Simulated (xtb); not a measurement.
Someone meant to run GFN2-xTB in xtb on C4H9Cl3Sn (SMILES CCC[CH2][Sn]([Cl])([Cl])[Cl]), singlet, geometry from GFN2-xTB (such geometries of metal compounds can be far from the true shape).

Here is a job for xtb.
```
$ xtb mol.xyz --gfn 2 --chrg 0 --uhf 0 --json

# file mol.xyz
18

C    -4.39186046   -0.36271527   -0.12209630
C    -2.97975254   -0.39734081   -0.68999203
C    -2.18587318   -1.58037032   -0.14581249
C    -0.80115302   -1.68762794   -0.71354593
Sn    0.58388813   -0.00659587   -0.01644072
Cl    0.70422409    1.83088088   -1.47269867
Cl   -0.05877016    0.86869545    2.06551217
Cl    2.80112772   -0.71700956    0.26810920
H    -4.93380889   -1.26925862   -0.38393982
H    -4.93885832    0.48928349   -0.51664614
H    -4.36369763   -0.27910897    0.96171888
H    -2.46428360    0.53153745   -0.42727938
H    -3.02194787   -0.45831259   -1.77969678
H    -2.14983028   -1.52648620    0.94523797
H    -2.70967763   -2.50971708   -0.40169133
H    -0.27435719   -2.58008738   -0.38609232
H    -0.77799848   -1.60336543   -1.79658010
```

The log (banner, timings and long lists left out):

```
########################################################################
[ERROR] Program stopped due to fatal error
-2- reading geometry input 'mol.xyz' failed
-1- Error: Atom number missmatch in xyz file
 --> mol.xyz:1:1-2
  |
1 | 18
  | ^^ found 17 atoms in input
  |
########################################################################
```

### Question
Diagnose this run.

### Answer
The first line of the XYZ file counts one atom too many. The program stops before any SCF cycle: `-1- Error: Atom number missmatch in xyz file`. Mend: give the true count.
```diff
 # file mol.xyz
-18
+17
```
The mended run converges to -29.02741 Eh.
